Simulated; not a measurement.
A trace of molecular dynamics of C₃H₉B₂ClS (16 atoms, charge 0, multiplicity 1).

These are results of RKS PBE/STO-3G, not measurements.

* ensemble: NVT, Nosé–Hoover chain
* set temperature: 500 K
* thermostat: time constant 100 fs, chain length 3
* seed: 717039

```
time (fs)   T (K)  potential energy less start (eV)  conserved less start (meV/atom)
      0.0     500                             0.000                             0.00
      6.0     236                             2.067                            99.30
     12.0    2686                             4.077                           501.96
     18.0   15753                            13.058                          2674.98
     24.0   11606                            15.137                          2707.59
     30.0    9597                            21.905                          3197.77
     36.0    9560                            18.128                          3158.60
     42.0  670897                           100.586                        138334.33
     48.0  163297                            47.692                        168808.82
     54.0   38214                            50.832                        168797.66
     60.0   14685                            49.610                        168918.41
     66.0    6438                            54.895                        169345.56
```

Problem. Is this trajectory sound?

Solution. The conserved energy changed by up to 170000 meV per atom, so the integration failed: the time step of 3 fs is too long for the fastest motions that this run met, and the later frames carry no physical meaning.

The run took 25 min on 1 CPU thread of a shared host.
